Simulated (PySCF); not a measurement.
PySCF input for Si(H)2(SeH)2 (H4Se2Si), SMILES [SeH][SiH2][SeH], PBE/def2-TZVPD. Coordinates come from a PBE0-D3(BJ)/def2-SVP optimisation. The structure was generated by enumeration, and PubChem lists no compound with its InChIKey, so it may never have been made. Other conformers were not sampled.

```python
import numpy as np
from pyscf import gto, scf, dft, lo
from pyscf.data import radii
from pyscf.prop.polarizability import rks as pol

mol = gto.M(
    atom='''
    Si   -0.00000000   -0.00000000   -1.00664532
    Se    1.91416561    0.02598481    0.23324396
    Se   -1.91416561   -0.02598481    0.23324396
    H     0.11849630    1.21853333   -1.85718277
    H    -0.11849629   -1.21853332   -1.85718278
    H     1.54221398   -1.19018875    0.97340536
    H    -1.54221398    1.19018875    0.97340537
    ''',
    basis='def2-TZVPD',
    charge=0,
    spin=0,
    symmetry=True,
    max_memory=1600,
    verbose=4,
)
mf = dft.RKS(mol, xc='pbe').density_fit(auxbasis='def2-universal-jkfit')
mf.grids.level = 3
mf.conv_tol = 1e-10
mf.max_cycle = 100
mf.kernel()
mf.analyze()

# [left out here: the lines that compute and print the populations, bond orders and multipoles]
```

It prints:

```
PySCF version 2.14.0

[INPUT] verbose = 4
[INPUT] num. atoms = 7
[INPUT] num. electrons = 86
[INPUT] charge = 0
[INPUT] spin (= nelec alpha-beta = 2S) = 0
[INPUT] symmetry True subgroup None
[INPUT] Mole.unit = angstrom
[INPUT] Symbol           X                Y                Z      unit          X                Y                Z       unit  Magmom
[INPUT]  1 Si     0.000000000000   0.000000000000  -1.006645320000 AA    0.000000000000   0.000000000000  -1.902283959375 Bohr   0.0
[INPUT]  2 Se     1.914165610000   0.025984810000   0.233243960000 AA    3.617248759961   0.049104174299   0.440767204609 Bohr   0.0
[INPUT]  3 Se    -1.914165610000  -0.025984810000   0.233243960000 AA   -3.617248759961  -0.049104174299   0.440767204609 Bohr   0.0
[INPUT]  4 H      0.118496300000   1.218533330000  -1.857182770000 AA    0.223925553774   2.302694267354  -3.509566798561 Bohr   0.0
[INPUT]  5 H     -0.118496290000  -1.218533320000  -1.857182780000 AA   -0.223925534877  -2.302694248457  -3.509566817458 Bohr   0.0
[INPUT]  6 H      1.542213980000  -1.190188750000   0.973405360000 AA    2.914362047675  -2.249130774038   1.839469538584 Bohr   0.0
[INPUT]  7 H     -1.542213980000   1.190188750000   0.973405370000 AA   -2.914362047675   2.249130774038   1.839469557481 Bohr   0.0

nuclear repulsion = 454.324510010244
point group symmetry = C2
symmetry origin: [ 2.19735594e-10  2.19735599e-10 -4.39471227e-10]
symmetry axis x: [ 1.00000000e+00 -1.89828563e-09 -1.44367973e-10]
symmetry axis y: [-1.89828563e-09 -1.00000000e+00  2.64772267e-10]
symmetry axis z: [1.44367974e-10 2.64772253e-10 1.00000000e+00]
num. orbitals of irrep A = 98
num. orbitals of irrep B = 95
number of shells = 73
number of NR pGTOs = 337
number of NR cGTOs = 193
basis = def2-TZVPD
ecp = {}


[settings echo left out]
init E= -5092.51484722056
HOMO (B) = -0.258452935165177  LUMO (A) = -0.0790583028674661  gap/eV = 4.88158
cycle= 1 E= -5094.16460980808  delta_E= -1.65  |g|= 0.534  |ddm|= 2.22
HOMO (B) = -0.201240359562808  LUMO (A) = -0.0526959127468558  gap/eV = 4.04210
cycle= 2 E= -5094.17350850625  delta_E= -0.0089  |g|= 0.387  |ddm|= 0.606
HOMO (B) = -0.21715023546869  LUMO (A) = -0.0561569690309884  gap/eV = 4.38085
cycle= 3 E= -5094.18768627977  delta_E= -0.0142  |g|= 0.0691  |ddm|= 0.288
HOMO (B) = -0.217970766467921  LUMO (A) = -0.0587260909034466  gap/eV = 4.33327
cycle= 4 E= -5094.18929620953  delta_E= -0.00161  |g|= 0.0123  |ddm|= 0.0732
HOMO (B) = -0.219014377752642  LUMO (A) = -0.0591197096226352  gap/eV = 4.35096
cycle= 5 E= -5094.18932878877  delta_E= -3.26e-05  |g|= 0.00455  |ddm|= 0.0147
HOMO (B) = -0.218955488174685  LUMO (A) = -0.0591569876837639  gap/eV = 4.34834
cycle= 6 E= -5094.18933542956  delta_E= -6.64e-06  |g|= 0.00116  |ddm|= 0.00492
HOMO (B) = -0.218884223101897  LUMO (A) = -0.0590906526290631  gap/eV = 4.34820
cycle= 7 E= -5094.18933594415  delta_E= -5.15e-07  |g|= 0.000214  |ddm|= 0.00136
HOMO (B) = -0.218893495888024  LUMO (A) = -0.0590938260016003  gap/eV = 4.34837
cycle= 8 E= -5094.18933595855  delta_E= -1.44e-08  |g|= 4.06e-05  |ddm|= 0.000242
HOMO (B) = -0.218887828709898  LUMO (A) = -0.0590908598957594  gap/eV = 4.34830
cycle= 9 E= -5094.18933595918  delta_E= -6.29e-10  |g|= 9.73e-06  |ddm|= 5.78e-05
HOMO (B) = -0.218889111336297  LUMO (A) = -0.059091926823486  gap/eV = 4.34830
cycle= 10 E= -5094.18933595921  delta_E= -3.64e-11  |g|= 4.34e-06  |ddm|= 1.26e-05
HOMO (B) = -0.218888359828779  LUMO (A) = -0.0590913951465915  gap/eV = 4.34830
Extra cycle  E= -5094.18933595919  delta_E= 2e-11  |g|= 5.71e-06  |ddm|= 9.39e-06
converged SCF energy = -5094.18933595919
**** SCF Summaries ****
Total Energy =                       -5094.189335959193158
Nuclear Repulsion Energy =             454.324510010243955
One-electron Energy =                -7997.152319038101268
Two-electron Energy =                 2448.638473068663643
Two-electron Coulomb Energy =         2644.427632000245922
DFT Exchange-Correlation Energy =     -195.789158931582335
HOMO-LUMO gap [eV] =                     4.348296890791311
Wave-function symmetry = A
occupancy for each irrep:      A    B
                              22   21
**** MO energy ****
MO #1 (A #1), energy= -452.108229918865 occ= 2
MO #2 (B #1), energy= -452.108229737961 occ= 2
MO #3 (A #2), energy= -65.4436740760916 occ= 2
MO #4 (A #3), energy= -57.4198415849909 occ= 2
MO #5 (B #2), energy= -57.419840880676 occ= 2
MO #6 (B #3), energy= -51.5686841339351 occ= 2
MO #7 (A #4), energy= -51.5686818595686 occ= 2
MO #8 (A #5), energy= -51.5676663444139 occ= 2
MO #9 (B #4), energy= -51.5676660403285 occ= 2
MO #10 (A #6), energy= -51.5655988404946 occ= 2
MO #11 (B #5), energy= -51.5655926270215 occ= 2
MO #12 (A #7), energy= -7.5503330676529 occ= 2
MO #13 (B #6), energy= -7.55033273917905 occ= 2
MO #14 (B #7), energy= -5.54150866853909 occ= 2
MO #15 (A #8), energy= -5.54150852010203 occ= 2
MO #16 (A #9), energy= -5.53813246726915 occ= 2
MO #17 (B #8), energy= -5.53813213824092 occ= 2
[...]
pop of  0 Si 4px          0.00831
pop of  0 Si 4py          0.00674
pop of  0 Si 4pz          0.00616
pop of  0 Si 5px          0.00028
pop of  0 Si 5py          0.00089
pop of  0 Si 5pz          0.00060
pop of  0 Si 6px          0.00003
pop of  0 Si 6py          0.00008
pop of  0 Si 6pz          0.00006
pop of  0 Si 3dxy         0.00507
pop of  0 Si 3dyz         0.00899
pop of  0 Si 3dz^2        0.00781
pop of  0 Si 3dxz         0.01070
pop of  0 Si 3dx2-y2      0.00981
pop of  0 Si 4dxy         0.00141
pop of  0 Si 4dyz         0.00266
pop of  0 Si 4dz^2        0.00063
pop of  0 Si 4dxz         0.00117
pop of  0 Si 4dx2-y2      0.00250
pop of  0 Si 5dxy         0.00055
pop of  0 Si 5dyz         0.00068
pop of  0 Si 5dz^2        0.00022
pop of  0 Si 5dxz         0.00053
pop of  0 Si 5dx2-y2      0.00046
pop of  0 Si 4f-3         0.00022
pop of  0 Si 4f-2         0.00032
pop of  0 Si 4f-1         0.00022
pop of  0 Si 4f+0         0.00005
pop of  0 Si 4f+1         0.00035
pop of  0 Si 4f+2         0.00283
pop of  0 Si 4f+3         0.00046
pop of  1 Se 1s           1.99997
pop of  1 Se 2s           1.99958
pop of  1 Se 3s           1.99861
pop of  1 Se 4s           1.76937
pop of  1 Se 5s           0.00259
pop of  1 Se 6s           0.00156
pop of  1 Se 7s           0.00063
pop of  1 Se 2px          1.99998
pop of  1 Se 2py          1.99998
pop of  1 Se 2pz          1.99998
pop of  1 Se 3px          1.99976
pop of  1 Se 3py          1.99976
pop of  1 Se 3pz          1.99976
pop of  1 Se 4px          1.49339
pop of  1 Se 4py          1.40477
pop of  1 Se 4pz          1.49309
pop of  1 Se 5px          0.00278
pop of  1 Se 5py          0.00598
pop of  1 Se 5pz          0.00550
pop of  1 Se 6px          0.00027
pop of  1 Se 6py          0.00042
pop of  1 Se 6pz          0.00051
pop of  1 Se 7px          0.00042
pop of  1 Se 7py          0.00015
pop of  1 Se 7pz          0.00033
pop of  1 Se 3dxy         1.99976
pop of  1 Se 3dyz         1.99974
pop of  1 Se 3dz^2        1.99978
pop of  1 Se 3dxz         1.99976
pop of  1 Se 3dx2-y2      1.99974
pop of  1 Se 4dxy         0.00446
pop of  1 Se 4dyz         0.00344
pop of  1 Se 4dz^2        0.00170
pop of  1 Se 4dxz         0.00551
pop of  1 Se 4dx2-y2      0.00581
pop of  1 Se 5dxy         0.00055
pop of  1 Se 5dyz         0.00044
pop of  1 Se 5dz^2        0.00047
pop of  1 Se 5dxz         0.00026
pop of  1 Se 5dx2-y2      0.00053
pop of  1 Se 6dxy         0.00022
pop of  1 Se 6dyz         0.00011
pop of  1 Se 6dz^2        0.00018
pop of  1 Se 6dxz         0.00014
pop of  1 Se 6dx2-y2      0.00011
pop of  1 Se 7dxy         0.00010
pop of  1 Se 7dyz         0.00005
pop of  1 Se 7dz^2        0.00010
pop of  1 Se 7dxz         0.00011
pop of  1 Se 7dx2-y2      0.00007
pop of  1 Se 4f-3         0.00004
pop of  1 Se 4f-2         0.00035
pop of  1 Se 4f-1         0.00021
pop of  1 Se 4f+0         0.00028
pop of  1 Se 4f+1         0.00031
pop of  1 Se 4f+2         0.00110
pop of  1 Se 4f+3         0.00014
pop of  2 Se 1s           1.99997
pop of  2 Se 2s           1.99958
pop of  2 Se 3s           1.99861
pop of  2 Se 4s           1.76937
pop of  2 Se 5s           0.00259
pop of  2 Se 6s           0.00156
pop of  2 Se 7s           0.00063
pop of  2 Se 2px          1.99998
pop of  2 Se 2py          1.99998
pop of  2 Se 2pz          1.99998
pop of  2 Se 3px          1.99976
pop of  2 Se 3py          1.99976
pop of  2 Se 3pz          1.99976
pop of  2 Se 4px          1.49339
pop of  2 Se 4py          1.40477
pop of  2 Se 4pz          1.49309
pop of  2 Se 5px          0.00278
pop of  2 Se 5py          0.00598
pop of  2 Se 5pz          0.00550
pop of  2 Se 6px          0.00027
pop of  2 Se 6py          0.00042
pop of  2 Se 6pz          0.00051
pop of  2 Se 7px          0.00042
pop of  2 Se 7py          0.00015
pop of  2 Se 7pz          0.00033
pop of  2 Se 3dxy         1.99976
pop of  2 Se 3dyz         1.99974
pop of  2 Se 3dz^2        1.99978
pop of  2 Se 3dxz         1.99976
pop of  2 Se 3dx2-y2      1.99974
pop of  2 Se 4dxy         0.00446
pop of  2 Se 4dyz         0.00344
pop of  2 Se 4dz^2        0.00170
pop of  2 Se 4dxz         0.00551
pop of  2 Se 4dx2-y2      0.00581
pop of  2 Se 5dxy         0.00055
pop of  2 Se 5dyz         0.00044
pop of  2 Se 5dz^2        0.00047
pop of  2 Se 5dxz         0.00026
pop of  2 Se 5dx2-y2      0.00053
pop of  2 Se 6dxy         0.00022
pop of  2 Se 6dyz         0.00011
pop of  2 Se 6dz^2        0.00018
pop of  2 Se 6dxz         0.00014
pop of  2 Se 6dx2-y2      0.00011
pop of  2 Se 7dxy         0.00010
pop of  2 Se 7dyz         0.00005
pop of  2 Se 7dz^2        0.00010
pop of  2 Se 7dxz         0.00011
pop of  2 Se 7dx2-y2      0.00007
pop of  2 Se 4f-3         0.00004
pop of  2 Se 4f-2         0.00035
pop of  2 Se 4f-1         0.00021
pop of  2 Se 4f+0         0.00028
pop of  2 Se 4f+1         0.00031
pop of  2 Se 4f+2         0.00110
pop of  2 Se 4f+3         0.00014
pop of  3 H 1s            1.06120
pop of  3 H 2s            0.00361
pop of  3 H 3s            0.00090
pop of  3 H 2px           0.00061
pop of  3 H 2py           0.00219
pop of  3 H 2pz           0.00125
pop of  3 H 3px           0.00122
pop of  3 H 3py           0.00084
pop of  3 H 3pz           0.00091
pop of  4 H 1s            1.06120
pop of  4 H 2s            0.00361
pop of  4 H 3s            0.00090
pop of  4 H 2px           0.00061
pop of  4 H 2py           0.00219
pop of  4 H 2pz           0.00125
pop of  4 H 3px           0.00122
pop of  4 H 3py           0.00084
pop of  4 H 3pz           0.00091
pop of  5 H 1s            0.90342
pop of  5 H 2s            0.00634
pop of  5 H 3s            0.00094
pop of  5 H 2px           0.00079
pop of  5 H 2py           0.00238
pop of  5 H 2pz           0.00188
pop of  5 H 3px           0.00121
pop of  5 H 3py           0.00052
pop of  5 H 3pz           0.00024
pop of  6 H 1s            0.90342
pop of  6 H 2s            0.00634
pop of  6 H 3s            0.00094
pop of  6 H 2px           0.00079
pop of  6 H 2py           0.00238
pop of  6 H 2pz           0.00188
pop of  6 H 3px           0.00121
pop of  6 H 3py           0.00052
pop of  6 H 3pz           0.00024
 [note: PySCF takes these on meta-Lowdin orbitals]
 ** Mulliken atomic charges  **
charge of    0Si =      0.39030
charge of    1Se =     -0.20471
charge of    2Se =     -0.20471
charge of    3H =     -0.07273
charge of    4H =     -0.07273
charge of    5H =      0.08228
charge of    6H =      0.08228
Dipole moment(X, Y, Z, Debye): -0.00000,  0.00000,  0.06219
Mulliken charges [ 0.2203 -0.2615 -0.2615 -0.0151 -0.0151  0.1664  0.1664] spin [0. 0. 0. 0. 0. 0. 0.]
lowdin charges [-0.1429  0.3687  0.3687 -0.0932 -0.0932 -0.2041 -0.2041] spin [0. 0. 0. 0. 0. 0. 0.]
meta_lowdin charges [ 0.3903 -0.2047 -0.2047 -0.0727 -0.0727  0.0823  0.0823] spin [0. 0. 0. 0. 0. 0. 0.]
IAO charges [ 0.4693 -0.213  -0.213  -0.0957 -0.0957  0.0741  0.0741] spin [0. 0. 0. 0. 0. 0. 0.]
bond order Si1-Se2: Mayer 1.047, Wiberg (Lowdin) 1.722
bond order Si1-Se3: Mayer 1.047, Wiberg (Lowdin) 1.722
bond order Se2-Se3: Mayer 0.050, Wiberg (Lowdin) 0.298
bond order Si1-H4: Mayer 0.925, Wiberg (Lowdin) 0.908
bond order Se2-H4: Mayer 0.026, Wiberg (Lowdin) 0.169
bond order Se3-H4: Mayer 0.036, Wiberg (Lowdin) 0.155
bond order Si1-H5: Mayer 0.925, Wiberg (Lowdin) 0.908
bond order Se2-H5: Mayer 0.036, Wiberg (Lowdin) 0.155
bond order Se3-H5: Mayer 0.026, Wiberg (Lowdin) 0.169
bond order H4-H5: Mayer 0.024, Wiberg (Lowdin) 0.113
bond order Si1-H6: Mayer 0.027, Wiberg (Lowdin) 0.224
bond order Se2-H6: Mayer 0.941, Wiberg (Lowdin) 1.396
bond order Si1-H7: Mayer 0.027, Wiberg (Lowdin) 0.224
bond order Se3-H7: Mayer 0.941, Wiberg (Lowdin) 1.396
dipole / D [-0.      0.      0.0622] traceless quadrupole (Buckingham) / D A [[-4.297  -1.0012 -0.    ]
 [-1.0012  2.953   0.    ]
 [-0.      0.      1.344 ]]
ESP charges [-0.0055 -0.1646 -0.1646  0.0412  0.0412  0.1261  0.1261]
Isotropic polarizability 91.4506572969
Polarizability anisotropy 36.8394922755
```

The run converged.
